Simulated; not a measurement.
Reaction (ligand exchange at the Si–N bond): `CN([SiH2]O)[SiH2]F` + `CNC` → `CN(C)[SiH2]O` + `CN[SiH2]F`

Program: an electronic-structure code. Geometries: PBE0-D4/def2-TZVP. ΔE: electronic, gas phase. CBS: MP2 limit from def2 TZ/QZ plus the TZ coupled-cluster correction, frozen cores. Functionals use def2-TZVPP. HSE06 is defined as in plane-wave codes. One conformer a species, not always the lowest.

```json
{"level": "LDA (SPW92)", "ΔE (kcal/mol)": "-0.4", "difference from CCSD(T)/CBS": "-1.7"}
{"level": "BLYP-D4", "ΔE (kcal/mol)": "0.5", "difference from CCSD(T)/CBS": "-0.8"}
{"level": "PBE0-D4", "ΔE (kcal/mol)": "0.9", "difference from CCSD(T)/CBS": "-0.4"}
{"level": "HSE06-D4", "ΔE (kcal/mol)": "0.9", "difference from CCSD(T)/CBS": "-0.4"}
{"level": "CAM-B3LYP-D4", "ΔE (kcal/mol)": "0.4", "difference from CCSD(T)/CBS": "-0.9"}
{"level": "ωB97X-V", "ΔE (kcal/mol)": "1.0", "difference from CCSD(T)/CBS": "-0.3"}
{"level": "revPBE", "ΔE (kcal/mol)": "0.3", "difference from CCSD(T)/CBS": "-1.0"}
{"level": "BHLYP", "ΔE (kcal/mol)": "0.4", "difference from CCSD(T)/CBS": "-0.9"}
{"level": "RPA@PBE/def2-TZVPP", "ΔE (kcal/mol)": "1.7", "difference from CCSD(T)/CBS": "0.4"}
{"level": "HF/def2-SVP", "ΔE (kcal/mol)": "0.8", "difference from CCSD(T)/CBS": "-0.5"}
{"level": "MP2/def2-SVP", "ΔE (kcal/mol)": "1.1", "difference from CCSD(T)/CBS": "-0.2"}
{"level": "CCSD/def2-SVP", "ΔE (kcal/mol)": "1.2", "difference from CCSD(T)/CBS": "-0.1"}
{"level": "HF/def2-TZVPP", "ΔE (kcal/mol)": "1.1", "difference from CCSD(T)/CBS": "-0.2"}
{"level": "MP2/def2-TZVPP", "ΔE (kcal/mol)": "1.2", "difference from CCSD(T)/CBS": "-0.1"}
{"level": "MP2/def2-QZVPP", "ΔE (kcal/mol)": "1.2", "difference from CCSD(T)/CBS": "-0.1"}
{"level": "SCS-MP2/def2-QZVPP", "ΔE (kcal/mol)": "1.2", "difference from CCSD(T)/CBS": "-0.1"}
{"level": "CCSD(T)/CBS", "ΔE (kcal/mol)": "1.3", "difference from CCSD(T)/CBS": "0"}
```

What do rigid-rotor, harmonic-oscillator terms from PBE0-D4/def2-TZVP frequencies (298.15 K, 1 bar) make of the CCSD(T)/CBS value? (Best estimate.)

Computed: ΔZPE = -0.3 kcal/mol, ΔH = +1.1 kcal/mol, ΔS = 4 J/(mol·K), ΔG = +0.8 kcal/mol. Modes under 50 cm⁻¹ make the entropy rough.

Largest T1 diagnostic among the species: 0.012.

Leaving LDA and LC-ωPBE aside and taking each functional with its dispersion term where it has one, the values, not all of them listed here, spread over 0.7 kcal/mol, from CAM-B3LYP-D4 to BHLYP-D4.

CCSD(T)/CBS has its own doubt, a few kJ/mol and more with outer-core shells, so smaller differences from it don't rank the levels.

Wall-clock times of runs on species here (10 to 14 atoms): BLYP-D4/def2-TZVPP single point (4 runs), 1.4 to 3.5 s each on 2 to 4 threads, plus one NVIDIA H100 GPU for one of the runs; CAM-B3LYP-D4/def2-TZVPP single point (4 runs), 2.2 to 7 s each on 2 to 4 threads, plus one NVIDIA H100 GPU for one of the runs; wB97X-V/def2-TZVPP single point (4 runs), 4.9 to 13 s each on 2 to 4 threads, plus one NVIDIA H100 GPU for one of the runs; PBE0-D4/def2-TZVP vibrational analysis (4 runs), 67 s to 4 min each on 2 to 4 threads, plus one NVIDIA H100 GPU for one of the runs. The processor was AMD EPYC 7R13 (where recorded). Some hosts and some GPUs were shared, so the times are rough. The program was a development build.
